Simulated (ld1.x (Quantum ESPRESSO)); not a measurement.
**Building the TM potential for nickel (Ni) (PBEsol, scalar-relativistic).**

* Element: nickel
* Generator: ld1.x (Quantum ESPRESSO) 7.5
* Type: norm-conserving Troullier–Martins (Kleinman–Bylander form)
* Functional: PBEsol
* Relativity: scalar-relativistic
* Frozen core: [Ar]
* Valence charge: 10
* Reference configuration: 3d8 4s2 4p0
* Partial waves: 4s (bound): rc 2.15 bohr; 4p (bound, empty): rc 2.00 bohr; 3d (bound): rc 1.40 bohr
* Local potential: all-electron potential smoothed inside 1.10 bohr (lloc = -2)
* Core correction: Bessel-smoothed model core inside 0.70 bohr

Results:

| Quantity | Value |
| --- | --- |
| Cutoffs needed | 140 Ry and 230 Ry (the cutoffs (Ry, on a coarse ladder) from which the occupation-weighted sum of valence levels, in a spherical-Bessel basis at the reference potential, stays within 10 and 1 mRy of its value at 400 Ry) |
| Ghost test | ghost state, extra bound levels that the all-electron valence spectrum of the same l lacks: s at -15.7 eV; a true bound ghost makes a file unfit for plane-wave use (spherical-Bessel basis up to 400 Ry, 20 bohr box) |
| Configuration tests | 1 of 7 tests not solved or not reliable; not counted: 3d7 4s2 4p0 (solver errors, printed error -807 eV) |

Generation and tests took about 2.1 s on one core of a shared server CPU.
